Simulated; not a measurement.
Program: an electronic-structure code.

The input (input.yaml):

```yaml
crystal:
  periodic: [false, false, false]
  atoms:
    - { symbol: B, position_ang: [0.022586, -0.255629, -0.086466] }
    - { symbol: Cl, position_ang: [-0.009191, -0.517743, 1.799016] }
    - { symbol: C, position_ang: [1.366982, -0.014518, -0.829381] }
    - { symbol: H, position_ang: [2.310706, -0.230941, -0.318353] }
    - { symbol: H, position_ang: [1.470017, -0.437981, -1.834928] }
    - { symbol: H, position_ang: [1.402432, 1.108479, -0.989336] }
    - { symbol: O, position_ang: [-1.123149, -0.013583, -0.79121] }
    - { symbol: H, position_ang: [-2.027905, -0.040606, -0.449943] }
basis:
  gaussian: { orbitals: "6-31G" }
hamiltonian:
  xc: blyp
  dispersion: d4
md:
  timestep: 0.5
  n_steps: 25
  ensemble: nvt_nose_hoover
  temperature: 100.0
  initial_velocities: maxwell_boltzmann
  seed: 971105
  nose_hoover: { tau: 100.0, chain_length: 5 }
  masses: [{ species: B, mass: 0.0 }]
```

Run as:

```bash
$ dft run input.yaml --threads 1 --pin off --max-ram 2048MiB --backend cpu --events-out ev --progress --plain --runs-dir out
```

Question: What does the program answer?

Answer: The input was rejected before any iteration.

```
Error: invalid value for `md.masses[].mass`: must be finite and > 0; got 0 u
```

The BLYP-D4/6-31G dynamics run behind this (8 atoms in its input) lasted 0.01 s of wall time on one thread of Arm Neoverse V2. The host was shared, and the program was a development build.
